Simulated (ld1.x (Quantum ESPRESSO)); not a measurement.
# Pseudopotential generation for Ra (Z = 88): RRKJ, PW91, scalar-relativistic.

ld1.x (Quantum ESPRESSO) 7.5 input, shortened:

```
&input
   title='Ra', zed=88., rel=1, dft='PW91', iswitch=3,
   config='[Rn] 6d0 7s2 7p0'
 /
 &inputp
   pseudotype=2, tm=.false., lloc=2,
   nlcc=.true., rcore=2.80
 /
3
7S  1  0   2.00   0.00  4.20  4.20  0.0
7P  2  1   0.00   0.00  3.85  3.85  0.0
6D  3  2   0.00   0.00  4.20  4.20  0.0
 &test
   configts(1)='6d0 7s2 7p0'
 /
```

All-electron outer shells of the reference configuration (PW91, scalar-relativistic, ld1.x):

| shell | level (eV) | outermost node (bohr) | outermost maximum (bohr) |
| --- | --- | --- | --- |
| 6s | -35.03 | 0.86 | 1.53 |
| 6p | -16.62 | 0.98 | 1.84 |
| 7s | -3.32 | 2.00 | 4.10 |
| 6d | -1.35 | 1.22 | 3.03 |
| 7p | -1.04 | 2.56 | 5.74 |

Question: Does this generation succeed?

Answer: No. ld1.x (Quantum ESPRESSO) 7.5 stopped with "compute_chi: n is too large": the Bessel-function wave could not be built (negative determinant in compute_phi), and the routine for χ then failed on it.

The calculation behind this lasted 0.15 s of wall time on one thread (processor not recorded).
